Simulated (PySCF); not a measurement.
An unknown gives this computed stick spectrum. Method used: PySCF, TDDFT CAM-B3LYP/def2-SVPD, vertical, gas phase, core orbitals frozen in the response. Geometries: GFN2-xTB, one conformer each.

| state | E (eV) | f | main configurations (H = HOMO, L = LUMO) |
| --- | --- | --- | --- |
| S1 | 6.98 | 0.0063 | H→L (82%) |
| S2 | 7.21 | 0.013 | H-1→L (61%), H-2→L (19%) |
| S3 | 7.31 | 0.0090 | H-2→L (61%), H-1→L (15%), H→L+2 (9%) |
| S4 | 7.57 | 0.0071 | H→L+1 (29%), H→L+2 (21%), H-3→L (19%) |
| S5 | 7.63 | 0.023 | H→L+1 (56%), H-3→L (18%) |
| S6 | 7.81 | 0.018 | H-1→L+1 (70%), H→L+2 (9%) |
| S7 | 7.96 | 0.0093 | H-3→L (27%), H→L+2 (21%), H-2→L+2 (16%) |
| S8 | 8.14 | 0.039 | H-2→L+1 (54%) |

Orbital energies (eV): HOMO-3 -10.06, HOMO-2 -9.76, HOMO-1 -9.40, HOMO -9.16, LUMO 0.94, LUMO+1 1.24, LUMO+2 1.50.

Problem. Which candidate is it? All have the formula C4H10OSi2.
A. `C=C[C@@H]1C[Si@@H](O)[SiH2]1`
B. `O[SiH2][Si@H]1C=CCC1`
C. `C1CC12C[SiH2]O[SiH2]2`

Solution. C. Its S1, at 6.98 eV, is the highest among the candidates; the nearest of the others has S1 at 5.80 eV. S1 is HOMO→LUMO (82%). Löwdin shares by element: HOMO carbon 64% (atoms not listed hold the other 36%); LUMO silicon 42%, oxygen 11%, hydrogen 8% or more (atoms not listed hold the other 40%). At the same level the other candidates give, for their lowest levels:
- `O[SiH2][Si@H]1C=CCC1`: 5.80 eV (f 0.011); 6.35 eV (f 0.026); 6.52 eV (f 0.041); 6.66 eV (f 0.125); 6.87 eV (f 0.010); T1 4.29 eV; HOMO -8.49, LUMO 0.36 eV
- `C=C[C@@H]1C[Si@@H](O)[SiH2]1`: 5.28 eV (f 0.016); 5.61 eV (f 0.008); 6.17 eV (f 0.111); 6.45 eV (f 0.041); 6.51 eV (f 0.135); T1 4.22 eV; HOMO -8.04, LUMO 0.22 eV
Triplets come from the Tamm–Dancoff approximation.

Timing: 3 timed runs behind this (TDDFT CAM-B3LYP/def2-SVPD; inputs of 17 atoms) needed 97 s to 2.1 min of wall time each, on one thread of Arm Neoverse N1 or Intel Xeon at 2.5 GHz. The hosts were shared with other jobs, which can slow a run.
